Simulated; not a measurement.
Consider the formal exchange of groups at the Se–C bond: `FC1([SeH])C[SiH2]1` + `[Cl][GeH2][Cl]` → `[Cl][GeH]([Cl])[SeH]` + `FC1C[SiH2]1`.

Computed with an electronic-structure code on PBE0-D4/def2-TZVP structures; ΔE is electronic, products minus reactants. CCSD(T)/CBS is the MP2 limit (def2-TZVPP, def2-QZVPP) plus CCSD(T) − MP2 in def2-TZVPP, frozen cores. Functionals use def2-TZVPP. For Ge, Se outer-core shells are correlated without core-valence functions, which leaves a few kJ/mol of doubt a bond. Scalar relativity is left out up to krypton. Each species was taken in one conformer, which may not be the lowest.

`FC1([SeH])C[SiH2]1`:

Z-matrix (Å, degrees):
```
C
Se 1 1.922
C 1 1.528 2 113.3
F 1 1.372 2 113.6 3 132.2
Si 1 1.863 2 119.4 3 -74.2
H 2 1.470 1 95.9 3 147.6
H 3 1.088 1 112.4 2 139.2
H 3 1.085 1 118.6 2 3.9
H 5 1.477 1 118.3 2 -154.8
H 5 1.475 1 119.3 2 -4.0
```

`[Cl][GeH2][Cl]`:

```xyz
5

Cl   -1.673   -0.748   -0.897
Ge    0.000    0.053    0.169
Cl    1.676    0.105   -1.159
H    -0.335    1.489    0.570
H     0.332   -0.898    1.318
```

`[Cl][GeH]([Cl])[SeH]`:

Cartesian coordinates in Å:
```
Cl 1.144 0.410 1.838
Ge 0.488 -0.260 -0.088
Cl 1.017 1.294 -1.463
Se -1.809 -0.650 -0.104
H 1.244 -1.537 -0.459
H -2.084 0.742 0.276
```

`FC1C[SiH2]1`:

Z-matrix (Å, degrees):
```
C
C 1 1.522
Si 1 1.863 2 65.8
F 1 1.372 2 116.1 3 116.1
H 1 1.088 2 115.4 3 -112.1
H 2 1.085 1 117.8 3 118.2
H 2 1.087 1 113.5 3 -106.4
H 3 1.478 1 119.3 2 -107.2
H 3 1.476 1 119.0 2 100.8
```

| level | ΔE (kJ/mol) |
| --- | --- |
| r2SCANh-D4 | -94.1 |
| CCSD(T)/def2-SVP | -90.3 |

Question: What does CCSD(T)/CBS give? (An estimate is asked.)

Answer: Computed: -89.7 kJ/mol. The listed levels differ from it by -4.4, -0.6 kJ/mol.

Largest T1 diagnostic among the species: 0.012.

From r2SCAN to r2SCAN0 (25 % exact exchange), in def2-TZVPP and without D4, ΔE moves by −3.2 kJ/mol. Leaving LDA and LC-ωPBE aside and taking each functional with its dispersion term where it has one, the values, not all of them listed here, spread over 10.5 kJ/mol, from BHLYP-D4 to B97M-V. LDA lies +6.8 kJ/mol from PBE without D4. In def2-TZVPP, CCSD(T) changes the Hartree–Fock value by +12.3 kJ/mol (the triples alone add +2.1 kJ/mol) and MP2 changes it by +12.0 kJ/mol.

CCSD(T)/CBS has its own doubt, a few kJ/mol and more with outer-core shells, so smaller differences from it don't rank the levels.

Wall times of runs on species here (5 to 10 atoms): LC-wPBE/def2-TZVPP single point (2 runs), 2.6 to 3.3 s each; BHLYP-D4/def2-TZVPP single point (4 runs), 2.3 to 4.5 s each; r2SCANh-D4/def2-TZVPP single point (4 runs), 4.2 to 8 s each; B97M-V/def2-TZVPP single point (4 runs), 6 to 12 s each; PBE0-D4/def2-TZVP relaxation (4 runs), 11 to 37 s each; PBE0-D4/def2-TZVP vibrational analysis (4 runs), 29 s to 3.4 min each. They ran on 2 to 4 threads of Arm Neoverse V1 (where recorded). Some hosts were shared, so the times are rough. The program was a development build.
